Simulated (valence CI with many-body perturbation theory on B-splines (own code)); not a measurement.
## Fr⁸¹⁺: fill in the table

Method: configuration interaction combined with many-body perturbation theory (CI+MBPT): four valence electrons over a frozen Dirac-Fock core [He], radial functions for each j: 11 s, 11 p, 10 d, 8 f, 5 g, 2 h, with the one-electron correlation potential Σ1 (screened to all orders), the two-electron term Σ2, the three-electron term Σ3, Breit, model QED; selected single and double excitations, second order for the rest, scaled by the run's own slope (own B-spline code, finite nucleus).

No measured spectrum was set against this ion. As an estimate, large intervals hold to a few tenths of a per cent, small ones and those within an open d or f shell to about a per cent. Among the levels kept, up to 1100 cm⁻¹ of a level comes from second order outside the variational space, and about a tenth of that is noise between levels of different J, which matters for small intervals.

| Level | E (eV) |
| --- | --- |
| (2s^2 2p1/2^2) J=0 | 0.0 |
| (2s^2 2p1/2 2p3/2) J=1 | 3034.9 |
| (2s^2 2p1/2 2p3/2) J=2 | 3052.3 |
| (2s 2p1/2^2 2p3/2) J=2 | ? |
| (2s 2p1/2^2 2p3/2) J=1 | 3544.2 |
| (2s^2 2p3/2^2) J=2 | 6127.0 |
| (2s^2 2p3/2^2) J=0 | ? |
| (2s 2p1/2 2p3/2^2) J=2 [a] | 6435.9 |
| (2s 2p1/2 2p3/2^2) J=3 | ? |
| (2s 2p1/2 2p3/2^2) J=0 | 6569.3 |
| (2s 2p1/2 2p3/2^2) J=1 [a] | 6597.3 |
| (2s 2p1/2 2p3/2^2) J=2 [b] | 6603.7 |
| (2s 2p1/2 2p3/2^2) J=1 [b] | ? |
| (2p1/2^2 2p3/2^2) J=2 | 7025.7 |
| (2p1/2^2 2p3/2^2) J=0 | ? |
| (2s 2p3/2^3) J=2 | 9603.3 |
| (2s 2p3/2^3) J=1 | ? |
| (2p1/2 2p3/2^3) J=1 | 10086.3 |
| (2p1/2 2p3/2^3) J=2 | 10103.8 |
| (2p3/2^4) J=0 | 13218.0 |

Levels are named by their leading jj configuration (3d3/2^4 stands for four electrons in 3d with j = 3/2), which in mixed levels can hold well under half, so a name can repeat and another be missing. Letters in brackets count levels of one name in rising energy.

Task: The levels stand in rising order. What does the calculation give for the missing energies?

Result: (2s 2p1/2^2 2p3/2) J=2 3434.1; (2s^2 2p3/2^2) J=0 6207.2; (2s 2p1/2 2p3/2^2) J=3 6482.5; (2s 2p1/2 2p3/2^2) J=1 [b] 6610.0; (2p1/2^2 2p3/2^2) J=0 7108.0; (2s 2p3/2^3) J=1 9712.3.

The run behind this took 1.8 min of wall time on one thread of Arm Neoverse V1. The host was shared, so the time is rough.
